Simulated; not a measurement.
Ra26+, 62 electrons, occupied as [Kr] 4d10 4f14 5s2. Calculated with a radial shooting solver on a logarithmic mesh with Libxc functionals: scalar-relativistic Kohn-Sham, BLYP, spin-polarised, spherical densities, finite nucleus; Fermi nuclear charge, rms radius 5.7211 fm.

Normalised radial functions P(r) = r R(r), r in bohr:

r,4d
0.00186,0.0002
0.002753,0.0007
0.004074,0.0019
0.006078,0.0055
0.008995,0.0153
0.01331,0.0411
0.01986,0.1068
0.02939,0.2516
0.04349,0.5231
0.06437,0.8951
0.09603,1.1020
0.1421,0.6050
0.2103,-0.7112
0.3138,-1.7855
0.4643,-1.4709
0.6872,-0.5258
1.017,-0.0656
1.517,-0.0017
2.245,0.0000

4d: eigenvalue -1238.8 eV, 1 radial node at r = 0.173 bohr, <r> = 0.377 bohr, 90 % of the charge inside 0.557 bohr.

The calculation behind this took 0.26 s of wall time on one thread (processor not recorded).
